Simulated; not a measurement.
C₁₀H₁₄O₆W⁻, that is cis-WO2(acac)2 with one electron more. The state is a doublet with charge -1. Geometry PBE-D4/def2-SVP; atoms count from 1.

Cartesian coordinates in Å:
```
W -0.157 -1.929 0.024
O -1.063 -2.936 1.131
O 0.575 -3.094 -1.058
O -0.783 -0.075 1.068
C -0.188 0.623 1.972
C -0.932 1.847 2.461
C 1.101 0.315 2.473
C 1.867 -0.781 2.054
C 3.236 -1.057 2.617
O 1.477 -1.674 1.166
H -0.342 2.450 3.179
H -1.212 2.484 1.594
H -1.887 1.549 2.948
H 1.543 0.984 3.227
H 3.537 -0.306 3.373
H 3.993 -1.071 1.802
H 3.263 -2.068 3.083
O -1.730 -1.442 -1.128
C -1.973 -0.520 -2.039
C -3.369 -0.587 -2.599
C -1.041 0.428 -2.482
C 0.282 0.538 -1.985
C 1.212 1.613 -2.501
O 0.757 -0.225 -1.063
H -3.545 0.185 -3.374
H -3.557 -1.591 -3.040
H -4.118 -0.459 -1.786
H -1.370 1.141 -3.253
H 0.724 2.289 -3.232
H 2.104 1.154 -2.983
H 1.596 2.215 -1.649
```

In the def2 sets W takes a core potential; there is no spin–orbit coupling. Single mean-field runs in def2-TZVP are fitted with def2-universal-jkfit. The highest occupied level of the relaxed charge -1 doublet lies above zero (up to 0.37 eV). By energy differences its removal costs 0.79 eV (each at its own geometry, to the charge 0 singlet, at PBE0-D4/def2-TZVP); self-interaction error and the lack of diffuse functions both raise the level. No other spin state of charge -1 was run. The name describes the singlet; other states may take another shape.

Q: Estimate the Mulliken populations of the heavy atoms from the PBE0/def2-TZVP orbitals of the program.

A: 
```tsv
atom	charge (e)	spin (α − β)	d electrons
W1	1.31	0.05	3.39
O2	-0.52	0.04	–
O3	-0.52	0.04	–
O4	-0.49	0.04	–
C5	0.40	0.22	–
C6	-0.40	-0.02	–
C7	-0.44	-0.11	–
C8	0.35	0.24	–
C9	-0.39	-0.02	–
O10	-0.42	0.02	–
O18	-0.42	0.02	–
C19	0.35	0.24	–
C20	-0.39	-0.02	–
C21	-0.44	-0.11	–
C22	0.40	0.22	–
C23	-0.40	-0.02	–
O24	-0.49	0.04	–
```
Mulliken values and Mayer orders depend strongly on the basis.

Q: Where does the spin sit?

A: Summed by element: W 0.05, O 0.19, C 0.63, H 0.13, of 1 unpaired in all. Largest on single atoms: C8 0.24, C19 0.24, C22 0.22.

Q: And the Mayer bond orders between bonded heavy atoms (over 0.3)?

A: W1–O2 2.02 (1.75 Å); W1–O3 2.02 (1.75 Å); W1–O4 0.45 (2.22 Å); W1–O10 0.75 (2.01 Å); W1–O18 0.75 (2.01 Å); W1–O24 0.45 (2.22 Å); O4–C5 1.41 (1.29 Å); C5–C6 0.97 (1.51 Å); C5–C7 1.33 (1.42 Å); C7–C8 1.46 (1.40 Å); C8–C9 0.98 (1.51 Å); C8–O10 1.25 (1.32 Å); O18–C19 1.25 (1.32 Å); C19–C20 0.98 (1.51 Å); C19–C21 1.46 (1.40 Å); C21–C22 1.33 (1.42 Å); C22–C23 0.97 (1.51 Å); C22–O24 1.41 (1.29 Å).
